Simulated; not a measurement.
Results of a calculation; reference values are marked as such.
Pd, configuration [Kr] 4d10.

Level of theory: Dirac Kohn-Sham, PBE, spin-unpolarised, spherical densities, finite nucleus; Fermi nuclear charge, rms radius 4.5318 fm (a radial shooting solver on a logarithmic mesh with Libxc functionals).

Energy parts (eV):
| part | energy |
|---|---|
| total | -137331.610 |
| kinetic | 143436.629 |
| electron-nucleus | -332893.743 |
| Hartree | 56050.479 |
| exchange-correlation | -3924.976 |

Orbitals (lengths in bohr, moments of r in powers of bohr):
| orbital | occ. | eigenvalue (eV) | <r^2> |
|---|---|---|---|
| 1s1/2 | 2 | -24151.61 | 0.001371 |
| 2s1/2 | 2 | -3525.274 | 0.02250 |
| 2p1/2 | 2 | -3269.927 | 0.01685 |
| 2p3/2 | 4 | -3110.525 | 0.01818 |
| 3s1/2 | 2 | -635.5610 | 0.1645 |
| 3p1/2 | 2 | -534.7694 | 0.1603 |
| 3p3/2 | 4 | -506.9865 | 0.1696 |
| 3d3/2 | 4 | -328.5362 | 0.1510 |
| 3d5/2 | 6 | -322.9969 | 0.1538 |
| 4s1/2 | 2 | -85.2801 | 1.018 |
| 4p1/2 | 2 | -54.2243 | 1.201 |
| 4p3/2 | 4 | -49.7984 | 1.279 |
| 4d3/2 | 4 | -4.3163 | 3.156 |
| 4d5/2 | 6 | -3.8814 | 3.328 |
| 5s1/2 | 0 | -3.3239 | 14.04 |

The highest occupied level is 4d5/2 at -3.881 eV. Summed over all electrons, <r^2> = 45.16 bohr^2, which gives a Langevin (diamagnetic) susceptibility term of -35.8 x 10^-6 cm^3/mol. The density falls to 0.001 e/bohr^3 at r = 4.08 bohr. For comparison, the ionisation energy in NIST's Atomic Spectra Database is 8.337 eV (measured). In exact Kohn-Sham theory the highest level is minus the ionisation energy, but local and semilocal functionals leave it too shallow, through self-interaction and a potential that decays too fast; potentials with the right tail come closer.

The run behind this took 0.12 s on one thread (processor not recorded).
